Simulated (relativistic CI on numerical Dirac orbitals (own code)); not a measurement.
# One change at a time: No XXXI

Base calculation: Dirac-Coulomb-Breit CI, KLI orbitals optimised for each configuration, model QED, unscaled Slater integrals.

Configurations in the expansion (outside the closed core [Kr] 4d10 4f14): 5s²5p⁶5d⁴, 5s²5p⁶5d³5f, 5s²5p⁵5d⁵, 5s²5p⁶5d³6s, 5s²5p⁶5d³5g, 5s5p⁶5d⁵, 5s²5p⁶5d³6p, 5s²5p⁶5d²5f6s, 5s5p⁶5d⁴5f, 5s²5p⁶5d²6s6p, 5s²5p⁶5d³6d, 5s²5p⁶5d²6s², 5s²5p⁶5d5f6s², 5s²5p⁶5d5g6s², 5s²5p⁶5d6s²6p, 5p⁶5d⁶, 5p⁵5d⁷. Double excitations out of closed p, d and f shells are left out; levels of such configurations are missing from the list, as are those of other unlisted configurations, and high levels can miss mixing partners.

Variants: (1) QED terms removed; (2) only the first configuration. Shifts of the energy above 5s²5p⁶5d⁴ ³P0, in cm⁻¹, for the lowest level and the first level of each name with at least 55 % of one term (blank where a level changes its place among those of its configuration and J or its character, or is not in the variant):

| Level | Base | Δ(1) | Δ(2) |
| --- | --- | --- | --- |
| 5s²5p⁶5d⁴ ³P0 | 0 | 0 | 0 |
| 5s²5p⁶5d⁴ ⁵D1 | 151774 | -354 | -479 |
| 5s²5p⁶5d⁴ ⁵D0 | 324419 | -701 | -9 |
| 5s²5p⁶5d⁴ ³H5 | 347687 | -703 | +233 |
| 5s²5p⁶5d⁴ ³G5 | 525890 | -1057 | +626 |
| 5s²5p⁶5d⁴ ¹S0 | 564145 | -1027 | +3752 |
| 5s²5p⁶5d⁴ ³P1 | 579456 | -1047 | +2396 |
| 5s²5p⁶5d⁴ ¹G4 | 584272 | -1048 | +1658 |

At this charge energies of transitions that change n are usually good to better than 1 %, and those within a shell (Δn = 0) to a few per cent. Terms inside the open d or f shell come out 10 to 20 % too wide with unscaled integrals.

Ionisation energy from the two ground configurations alone: base 933.795 eV. The NIST ASD value (theoretical) is 934 eV.

LS names give the leading component of a level, which can be under half, so a name can repeat, a term be missing and a line seem to break the LS rules.

Timing: 3 timed runs behind this took 0.16 to 3.7 s of wall time each, on one thread of Arm Neoverse N1. The hosts were shared with other jobs.
